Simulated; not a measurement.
Charge is removed step by step from the 4p3/2 level of the selenium ion Se+, starting from [Ar] 3d10 4s2 4p(1/2: 2, 3/2: 1). Method: Dirac Kohn-Sham, PBE, spin-unpolarised, spherical densities, point nucleus; computed with a radial shooting solver on a logarithmic mesh with Libxc functionals. At the starting occupation the eigenvalue is -15.192 eV. Estimate the energy to remove one whole electron from this level, the eigenvalue at the end, and how far E(n) bends from a straight line.

Answer. Delta-SCF 20.110 eV; final eigenvalue -25.195 eV; the deviation from the straight line is -1.251 eV at 0.5 electron removed, the largest on the grid computed. Slater's transition state (half an electron removed) gives 20.068 eV. Integrating minus the eigenvalue over the occupation (Janak's theorem) gives 20.110 eV. The mean slope of the eigenvalue, de/dn, is 10.0 eV per electron. Ionisation energy of Se+ in the NIST Atomic Spectra Database: 21.20 eV (measured).

Beside tabulated values, note that spin-unpolarised runs miss the spin-polarisation part of the exchange energy of open shells.

Time and hardware: 11 timed runs behind this took 0.1 to 0.11 s of wall time each (median 0.1 s), on one thread of Arm Neoverse V2. The hosts were shared with other jobs.
